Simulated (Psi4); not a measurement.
F6Zr, charge -2, singlet, geometry from GFN2-xTB (such geometries of metal compounds can be far from the true shape) (all electrons, no relativity) (a gas-phase anion, which may not be bound at this level); HF/3-21G (Psi4).

This input is right and runs as meant.

Psi4 was given this input:
```
memory 2 GB

molecule mol {
-2 1
  Zr    0.000000   -0.000000   -0.000000
  F     1.221843   -0.516184   -1.479396
  F    -1.221843    0.516184    1.479396
  F    -1.238872    0.830322   -1.312905
  F    -0.959298   -1.729762   -0.188751
  F     0.959298    1.729762    0.188751
  F     1.238872   -0.830322    1.312905
}

set basis 3-21g
set reference rhf
set scf_type pk

energy('scf')
print_variables()
```

It converges to -4116.02654 Eh.

Edit:
```diff
 molecule mol {
--2 1
+1 -2
```

Task: What does the program do after this edit?

Result: Charge and multiplicity are swapped. The program stops before any SCF cycle: `qcelemental.exceptions.MoleculeFormatError: Unprocessable Molecule remnants under [psi4, xyz, xyz+, psi4+]:`.

Edit:
```diff
 -2 1
-  Zr    0.000000   -0.000000   -0.000000
-  F     1.221843   -0.516184   -1.479396
-  F    -1.221843    0.516184    1.479396
-  F    -1.238872    0.830322   -1.312905
-  F    -0.959298   -1.729762   -0.188751
-  F     0.959298    1.729762    0.188751
-  F     1.238872   -0.830322    1.312905
+Zr    0.00000000   -0.00000000   -0.00000000
+F     1.22184299   -0.51618369   -1.47939569
+F     1.22184299   -0.51618369   -1.47939569
+F    -1.22184299    0.51618369    1.47939569
+F    -1.23887202    0.83032195   -1.31290482
+F    -0.95929835   -1.72976223   -0.18875067
+F     0.95929835    1.72976223    0.18875067
+F     1.23887202   -0.83032195    1.31290482
 }
```

Task: Predict the outcome of the edited job.

Result: The line of atom 2 was pasted twice. The program stops before any SCF cycle: `qcelemental.exceptions.ValidationError: Following atoms are too close: [(1, np.int64(2), np.float64(0.0))]`.

Edit:
```diff
+symmetry d2h
 }
```

Task: What does the program do after this edit?

Result: A point group was forced that Psi4 does not find: the ion is octahedral, but for these rounded coordinates, tilted against the axes, Psi4 detects only Ci. The program stops before any SCF cycle: `Fatal Error: User specified point group (D2h) is not a subgroup of the highest`.

Edit:
```diff
-set basis 3-21g
+set basis 6-311g**
 set reference rhf
```

Task: What happens when this is run?

Result: 6-311G** has no functions for one of the elements. The program stops before any SCF cycle: `psi4.driver.qcdb.exceptions.BasisSetNotFound: BasisSet::construct: Unable to find a basis set for atom 1 for key BASIS among:`.
